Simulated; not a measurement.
Hf3+, 69 electrons, occupied as [Kr] 4d10 4f14 5s1.75 5p6 5d1 6s0.25 (fractional occupations, a model configuration). Calculated with a radial shooting solver on a logarithmic mesh with Libxc functionals: Dirac Kohn-Sham, PBE, spin-unpolarised, spherical densities, point nucleus; open shells fill j = l - 1/2 first.

Radial electron density D(r) = 4 pi r^2 rho(r):

r (bohr)  D(r) (e/bohr)
0.003612          42.49
0.004856          58.77
0.006581          77.02
0.008849          92.54
0.01199           101.0
0.01612           98.91
0.02168           91.38
0.02938           91.77
0.0395            109.3
0.05353           129.3
0.07197           122.9
0.09754           102.0
0.1311            109.4
0.1763            117.0
0.2389            79.17
0.3213            59.42
0.4354            70.67
0.5854            52.46
0.7933            25.93
1.067             15.28
1.434             8.339
1.944             2.784
2.613            0.6679
3.541            0.1349
4.761           0.01665
6.453         0.0005821

D(r) has 4 maxima, at r = 0.0130, 0.0585, 0.163, 0.435 bohr, and minima at 0.0252, 0.106, 0.309 bohr, inside which lie 2.01, 11.12, 29.83 electrons.

The run behind this needed 0.27 s of wall time on one thread (processor not recorded).
